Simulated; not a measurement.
Reactions of `[Cl][Sn]([Cl])([Cl])[Br]`.

Computed with an electronic-structure code on PBE0-D4/def2-TZVP structures; ΔE is electronic, products minus reactants. CCSD(T)/CBS is the MP2 limit (def2-TZVPP, def2-QZVPP) plus CCSD(T) − MP2 in def2-TZVPP, frozen cores. This one scheme is used for every species. DFT in def2-TZVPP. def2 core potentials past Kr. For Br, Ga, I, Sn outer-core shells are correlated without core-valence functions, which leaves a few kJ/mol of doubt a bond. Scalar relativity is left out up to krypton. Each species was taken in one conformer, which may not be the lowest. Close contacts that the SMILES don't draw, and that count in the energies: Ga···O 2.20 Å in `O[Si](O)(O)[O][GaH2]`; I···B 2.50 Å in `BCI`; Br···B 2.32 Å in `BCBr`.

```json
{"reaction": "`[Cl][Sn]([Cl])([Cl])[Br]` + CH₄ → `[CH3][Sn]([Cl])([Cl])[Cl]` + HBr", "CCSD(T)/CBS(def2) (kJ/mol)": "?"}
{"reaction": "`[Cl][Sn]([Cl])([Cl])[Br]` + H–F → `[F][Sn]([Cl])([Cl])[Br]` + HCl", "CCSD(T)/CBS(def2) (kJ/mol)": "39"}
{"reaction": "`[Cl][Sn]([Cl])([Cl])[Br]` → Cl₂ + `[Cl][Sn][Br]`", "CCSD(T)/CBS(def2) (kJ/mol)": "299"}
{"reaction": "`[Cl][Sn]([Cl])([Cl])[Br]` + `FC[SiH2][SiH3]` → `[F][Sn]([Cl])([Cl])[Br]` + `[SiH3][SiH2]CCl`", "CCSD(T)/CBS(def2) (kJ/mol)": "?"}
{"reaction": "`[Cl][Sn]([Cl])([Cl])[Br]` + `O[Si](O)(O)[O][GaH2]` → `O[Si](O)(O)[O][Sn]([Cl])([Cl])[Cl]` + `[GaH2][Br]`", "CCSD(T)/CBS(def2) (kJ/mol)": "10"}
{"reaction": "`[Cl][Sn]([Cl])([Cl])[Br]` + NH₃ → `[NH2][Sn]([Cl])([Cl])[Cl]` + HBr", "CCSD(T)/CBS(def2) (kJ/mol)": "90"}
{"reaction": "`[Cl][Sn]([Cl])([Cl])[Br]` + `BCI` → `[Cl][Sn]([Cl])([Cl])[I]` + `BCBr`", "CCSD(T)/CBS(def2) (kJ/mol)": "13"}
```

Problem. Fill in the missing values. (An estimate is asked.)

Solution. The calculation gave: `[Cl][Sn]([Cl])([Cl])[Br]` + CH₄ → `[CH3][Sn]([Cl])([Cl])[Cl]` + HBr: +91.5 kJ/mol; `[Cl][Sn]([Cl])([Cl])[Br]` + `FC[SiH2][SiH3]` → `[F][Sn]([Cl])([Cl])[Br]` + `[SiH3][SiH2]CCl`: -4.8 kJ/mol.

Largest T1 diagnostic: 0.013, for `O[Si](O)(O)[O][GaH2]`.

Wall times of runs on species here (2 to 12 atoms): PBE0-D4/def2-TZVPP single point (19 runs), 0.15 to 14 s each on 2 to 5 threads, plus one NVIDIA H100 GPU for 2 of the runs; PBE0-D4/def2-TZVP vibrational analysis (17 runs), 1.2 s to 8.9 min each on 2 to 5 threads, plus one NVIDIA H100 GPU for 2 of the runs. They ran on various AMD EPYC, Arm Neoverse and Intel Xeon processors (where recorded). Some hosts and some GPUs were shared, and the program was a development build.
